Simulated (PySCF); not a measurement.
Someone meant to run CCSD/STO-3G (PySCF) on C3H7O (SMILES [CH2]C(C)O), doublet, at a GFN2-xTB geometry.

Input for PySCF:
```python
from pyscf import gto, scf, cc

mol = gto.Mole()
mol.atom = '''
    O    -0.05892672    1.35633054   -0.11322781
    C    -0.02863471    0.02565496    0.35439911
    H     0.82063304    1.73921461   -0.02733603
    H     0.14012484    0.02515463    1.45324908
    C    -1.32028118   -0.61414156    0.06029069
    C     1.14796001   -0.75883329   -0.27258888
    H     1.05098018   -0.75215105   -1.35533659
    H    -2.03739428   -0.10086714   -0.54501858
    H     2.09748678   -0.30189391    0.00291482
    H    -1.53264840   -1.58991250    0.44633478
    H     1.13796680   -1.78626957    0.07840942
'''
mol.basis = 'sto-3g'
mol.verbose = 4
mol.build()

mf = scf.UHF(mol)
mf.kernel()

mycc = cc.CCSD(mf)
mycc.kernel()
print('E(CCSD) = %.10f' % mycc.e_tot)
mf.analyze()
```

What the program printed (banner, timings and long lists left out):

```
Traceback (most recent call last):
  File "input.py", line 19, in <module>
  File "site-packages/pyscf/gto/mole.py", line 2604, in build
  File "site-packages/pyscf/gto/mole.py", line 2392, in nelec
RuntimeError: Electron number 33 and spin 0 are not consistent
Note mol.spin = 2S = Nalpha - Nbeta, not 2S+1
```

Question: Why isn't this the intended calculation, and what should change?

Answer: spin was left out for an open shell. The program stops before any SCF cycle: `RuntimeError: Electron number 33 and spin 0 are not consistent`. Mend: spin=1.
```diff
 mol.basis = 'sto-3g'
+mol.spin = 1
 mol.build()
```
The mended run converges to -190.29546 Eh.
